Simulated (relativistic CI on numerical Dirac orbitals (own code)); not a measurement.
## Sensitivity of the levels of Cn XXVI to α and to the nuclear radius

Computed by Dirac-Coulomb-Breit CI, orbitals from a KLI potential per configuration, derivatives by finite differences, unscaled Slater integrals, QED left out (own radial code, finite nucleus).

CI space (outside the closed core [Xe] 4f14 5d10 6s2): 5f7. The list is cut by size and lacks configurations that can hold low levels.

With x = (α/α₀)² − 1 an excitation energy changes as ω = ω₀ + qx; K = 2q/ω₀ is the relative enhancement. Terms are leading LS components, so labels can repeat. The field-shift factor is F = δν/δ⟨r²⟩ for the transition from the lowest level.

Lowest level 5f7 6P°_7/2.

```tsv
Level	ω₀ (cm⁻¹)	q (cm⁻¹)	F (GHz/fm²)
5f7 8S°_7/2	35757.7	29950	29.3
5f7 6D°_5/2	60181.9	33210	35.8
5f7 4H°_9/2	62014.2	29890	33.6
5f7 4K°_17/2	70318.5	31130	36.2
5f7 4H°_7/2	70875.7	45920	47.6
5f7 6I°_11/2	75814.3	34590	39.6
5f7 6P°_3/2	76033.6	44270	47
5f7 4H°_13/2	79647.8	34190	40
5f7 6F°_9/2	83445.9	35840	41.8
5f7 6I°_15/2	86776.6	41380	46.8
5f7 4D°_7/2	91942.6	59630	61.6
5f7 6D°_5/2	94032.8	42620	48.7
5f7 6G°_11/2	95647.2	36060	44
```

At this charge energies of transitions that change n are usually good to better than 1 %, and those within a shell (Δn = 0) to a few per cent. Terms inside the open d or f shell come out 10 to 20 % too wide with unscaled integrals.

**Question.** Which transition from the lowest level has the largest |K|?

**Answer.** 5f7 8S°_7/2 at 35757.7 cm⁻¹, K = 1.68.
